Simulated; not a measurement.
Consider the ligand exchange at a Ga–C bond: `CN[C](O)(F)[GaH2]` + `CNC` → `C[N](C)[GaH2]` + `CNC(O)F`.

Program: an electronic-structure code. Geometries: PBE0-D4/def2-TZVP. ΔE: electronic, gas phase. CCSD(T)/CBS adds triple-zeta CCSD(T) − MP2 to the extrapolated MP2 energy (def2 sets, frozen cores). For Ga outer-core shells are correlated without core-valence functions, which leaves a few kJ/mol of doubt a bond. Scalar relativity is left out up to krypton. Each species was taken in one conformer, which may not be the lowest.

```tsv
level	ΔE (kJ/mol)
SCS-MP2/def2-QZVPP	-102.6
MP2/CBS(def2)	-102.5
```

What does CCSD(T)/CBS give? (An estimate is asked.)

The program gave: -98.1 kJ/mol. The listed levels differ from it by -4.5, -4.4 kJ/mol.

Largest T1 diagnostic among the species: 0.015.

CCSD(T)/CBS has its own doubt, a few kJ/mol and more with outer-core shells, so smaller differences from it don't rank the levels.

Wall times of runs on species here: PBE0-D4/def2-TZVP vibrational analysis (3 runs), 67 s to 2.8 min each. They ran on 2 to 4 threads of AMD EPYC 7R13 or Arm Neoverse V1 (where recorded), plus one NVIDIA H100 GPU for one of the runs. Some shared hosts and GPUs; development build.
